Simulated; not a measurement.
All-electron atom: the uranium ion U2+ in [Rn] 5f4 (the NIST ground configuration).

Method: scalar-relativistic Kohn-Sham, LDA (Slater exchange, Perdew-Wang correlation), spin-polarised, spherical densities, point nucleus; open shells are filled with parallel spins first (spin-orbit coupling, left out, can overturn this in heavy ions); computed with a radial shooting solver on a logarithmic mesh with Libxc functionals.

Energy parts (hartree):
part                       energy
total                 -27964.5099
kinetic                32923.3508
electron-nucleus      -70811.4072
Hartree                10381.5559
exchange-correlation    -458.0094

Orbitals (lengths in bohr, moments of r in powers of bohr; <r^-3> diverges for s and p1/2):
orbital  occ.  eigenvalue (hartree)      <r>       <r^4>  <r^-3>      <r^2>
1s down     1             -4264.156  0.01364   1.955e-07       -  0.0002615
1s up       1             -4264.156  0.01364   1.955e-07       -  0.0002615
2s up       1             -797.5899  0.05730  0.00002679       -   0.003909
2s down     1             -797.5894  0.05730  0.00002679       -   0.003909
2p up       3             -662.4867  0.05341  0.00002443   47500   0.003498
2p down     3             -662.4862  0.05341  0.00002443   47500   0.003498
3s up       1             -201.5950   0.1479   0.0009461       -    0.02505
3s down     1             -201.5838   0.1479   0.0009461       -    0.02505
3p up       3             -164.1167   0.1522    0.001130   11520    0.02688
3p down     3             -164.1051   0.1522    0.001130   11520    0.02688
3d up       5             -131.6701   0.1384   0.0008718    1280    0.02237
3d down     5             -131.6609   0.1384   0.0008717    1280    0.02237
4s up       1             -51.57317   0.3203     0.01916       -     0.1157
4s down     1             -51.56466   0.3203     0.01916       -     0.1157
4p up       3             -39.33554   0.3452     0.02668    3030     0.1353
4p down     3             -39.32774   0.3452     0.02667    3030     0.1353
4d up       5             -27.05243   0.3582     0.03356   306.7     0.1476
4d down     5             -27.04393   0.3582     0.03353   306.7     0.1476
4f up       7             -14.02319   0.3547     0.03882   68.45     0.1474
4f down     7             -14.01116   0.3546     0.03873   68.46     0.1473
5s up       1             -11.73596   0.6671      0.3473       -     0.4975
5s down     1             -11.69604   0.6662      0.3452       -     0.4961
5p up       3              -7.95176   0.7525      0.5782   716.9     0.6356
5p down     3              -7.89984   0.7511      0.5738   721.0     0.6332
5d up       5              -3.99129   0.8873       1.216   58.52     0.8947
5d down     5              -3.92617   0.8851       1.207   59.00     0.8906
6s up       1              -2.17447    1.480       8.610       -      2.448
6s down     1              -2.10170    1.487       8.819       -      2.472
6p up       3              -1.28237    1.831       21.08   112.6      3.766
6p down     3              -1.22318    1.850       22.20   109.0      3.852
5f up       4              -0.52465    1.522       18.97   5.109      2.890
5f down     0              -0.45730    1.574       23.82   4.944      3.143

The highest occupied level is 5f up at -14.277 eV. The density falls to 0.001 e/bohr^3 at r = 3.83 bohr. Spin moment in Bohr magnetons: 4.

Time and hardware: the calculation behind this took 0.47 s (wall time) on one thread of Arm Neoverse N1. The host was shared with other jobs.
